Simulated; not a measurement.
Kinetic energies: the exact non-interacting value of the Kohn-Sham orbitals and orbital-free approximations, as 100 (|E| - |E exact|)/|E exact|, negative where the magnitude is too small. Species: Ga+ [Ar] 3d10 4s2; Cs4+ [Kr] 4d10 5s2 5p3; Bi4+ [Xe] 4f14 5d10 6s1. All-electron calculation, non-relativistic Kohn-Sham, PBE, spin-polarised, spherical densities, point nucleus. Program: a radial shooting solver on a logarithmic mesh with Libxc functionals. Every spin shell is full or empty, so the densities are truly spherical. Functionals are evaluated on that one density, not self-consistently.

| functional | Ga+ | Cs4+ | Bi4+ |
|---|---|---|---|
| exact (hartree) | 1923.07 | 7549.71 | 20091.6 |
| Thomas-Fermi | -6.26 | -5.17 | -4.55 |
| von Weizsacker | -51.19 | -59.68 | -65.03 |
| TF + vW | +42.55 | +35.15 | +30.42 |
| TF + vW/9 | -0.84 | -0.69 | -0.67 |
| TF + vW/5 | +3.50 | +2.89 | +2.44 |
| APBEK | +0.02 | +0.09 | +0.05 |
| revAPBEK | +0.25 | +0.26 | +0.19 |
| Thakkar | -0.53 | -0.62 | -0.78 |
| DePristo-Kress | -0.16 | -0.13 | -0.19 |
| Ernzerhof | -0.46 | -0.43 | -0.46 |

Cost: 3 timed runs behind this needed 0.18 to 0.28 s of wall time each, on one thread (processor not recorded).
